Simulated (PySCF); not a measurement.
Compound: C₄H₁₀FGeP.
SMILES with atom numbers: `[CH2:1]=[C:2]([GeH2:3][PH2:4])[C@H:5]([CH3:6])[F:7]` (hydrogens: H8, H9 on C1; H10, H11 on Ge3; H12, H13 on P4; H14 on C5; H15, H16, H17 on C6)

Torsions of this conformer, `[CH2:1]=[C:2]([GeH2:3][PH2:4])[C@H:5]([CH3:6])[F:7]`: C1–C2–Ge3–P4 -97°, C1–C2–C5–C6 -83°, H–P4–Ge3–C2 -56°, H–P4–Ge3–C2 37°.

The closed-shell ground state was solved at several levels (PySCF, density fitting, gas phase). One conformer (not necessarily the lowest) at the GFN2-xTB geometry, without solvent, vibrations or thermal averaging. The calculation is non-relativistic and has no spin–orbit coupling, an omission that weighs most on germanium.

| level | basis functions | total energy (Eh) | HOMO (eV) | LUMO (eV) | gap (eV) | dipole (D) |
| --- | --- | --- | --- | --- | --- | --- |
| PBE0/pcSseg-1 | 200 | -2675.6753 | -7.29 | -0.56 | 6.73 | 2.75 |
| PBE0/def2-SVPD | 245 | -2675.3972 | -7.27 | -0.60 | 6.67 | 2.51 |

(1) Estimate the row for wB97X-D/def2-SVPD, a basis of 245 functions; the other rows only guide the guess.

(2) Over all these levels, which gives the widest orbital gap and which the narrowest?

(3) How far do the dipole and the HOMO energy spread over the levels?

Results:

(1) Total energy -2676.0555 Eh, HOMO -9.04 eV, LUMO 1.16 eV, gap 10.20 eV, dipole 2.60 D.

(2) wB97X-D/def2-SVPD (range-separated hybrid) has the widest, 10.20 eV, and PBE0/def2-SVPD (global hybrid, 25 % exact exchange) the narrowest, 6.67 eV. The two share the basis. From the narrowest to the widest the HOMO moves by -1.77 eV and the LUMO by +1.76 eV.

(3) The dipole runs from 2.51 to 2.75 D (mean 2.62 D) and the HOMO from -9.04 to -7.27 eV.

Note: wB97X-D ran without an empirical dispersion term, which enters the total energy and its gradient alone.

Wall times with 17 atoms in the input: PBE0/pcSseg-1 NMR shielding, 55 s on one thread of Arm Neoverse N1; TDDFT wB97X-D/def2-SVPD, 63 s on one thread of Arm Neoverse V2; TDDFT PBE0/def2-SVPD, 87 s on one thread of Arm Neoverse N1. This isn't a like-for-like benchmark. The hosts were shared with other jobs, which can slow a run.
